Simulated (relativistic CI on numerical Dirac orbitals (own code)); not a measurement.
Cf52+: sensitivity of the levels to the model

Base calculation: Dirac-Coulomb-Breit CI, separate exchange-only KLI orbitals for each configuration, model QED (radiative potential, 1s self-energy scaled to tabulated hydrogen-like ionisation energies), unscaled Slater integrals.

CI space (outside the closed core [Ar] 3d10): 4s²4p⁶4d¹⁰, 4s²4p⁶4d⁹4f, 4s²4p⁵4d¹⁰4f, 4s4p⁶4d¹⁰4f, 4s²4p⁶4d⁹5s, 4s²4p⁶4d⁹5p, 4s²4p⁶4d⁹5d, 4s²4p⁵4d¹⁰5s, 4p⁶4d¹⁰4f², 4p⁶4d⁹4f³, 4p⁵4d¹⁰4f³, 4p⁶4d⁹4f²5s, 4p⁶4d⁹4f²5p, 4p⁶4d⁹4f²5d. Double excitations out of closed p, d and f shells are left out; levels of such configurations are missing from the list, as are those of other unlisted configurations, and high levels can miss mixing partners. These lack a partner that the ground configuration has and come out too high: 4s²4p⁵4d¹⁰5s.

The lowest level and the first level of each name with at least 55 % of one term (blank where a level has no safe partner in the second run):

| Level | Base (eV) | Shift (eV) |
| --- | --- | --- |
| 4s²4p⁶4d¹⁰ ¹S0 | 0.000 | 0.000 |
| 4s²4p⁶4d⁹4f ³P°0 | 307.689 | +0.173 |
| 4s²4p⁶4d⁹4f ³P°1 | 312.925 | +0.169 |
| 4s²4p⁶4d⁹4f ³F°3 | 323.831 | +0.172 |
| 4s²4p⁶4d⁹4f ³H°6 | 337.730 | +0.100 |
| 4s²4p⁶4d⁹4f ³F°4 | 345.484 | +0.100 |
| 4s²4p⁶4d⁹4f ³G°5 | 348.125 | +0.099 |
| 4s²4p⁶4d⁹4f ³D°1 | 360.522 | +0.082 |
| 4s²4p⁶4d⁹4f ³H°4 | 392.044 | +0.016 |
| 4s²4p⁶4d⁹4f ³G°3 | 403.178 | +0.016 |
| 4s²4p⁶4d⁹4f ¹P°1 | 444.749 | +0.038 |
| 4s²4p⁵4d¹⁰4f ³D1 | 680.632 | +0.897 |
| 4s²4p⁵4d¹⁰4f ³D2 | 688.283 | +0.892 |
| 4s²4p⁵4d¹⁰4f ³G5 | 706.745 | +0.823 |

At this charge energies of transitions that change n are usually good to better than 1 %, and those within a shell (Δn = 0) to a few per cent.

Q: One thing was changed in a second run, which moved the levels as shown. Which?
A. Breit term removed
B. valence Slater integrals scaled by 0.9
C. QED terms removed
D. configuration mixing switched off

A: C. QED terms removed. QED shifts follow the density of s (and p1/2) electrons at the nucleus, so configurations move by their count of such electrons; where none moves, the smaller shifts of p3/2 electrons and of j = l + 1/2 against j = l − 1/2 set the pattern.

LS names give the leading component of a level, which can be under half, so a name can repeat, a term be missing and a line seem to break the LS rules.

Cost: of two timed runs behind this, the shorter took 1.5 s of wall time and the longer 2 s, on one thread of Intel Xeon Platinum 8375C (Ice Lake). The hosts were shared, so the times are rough.
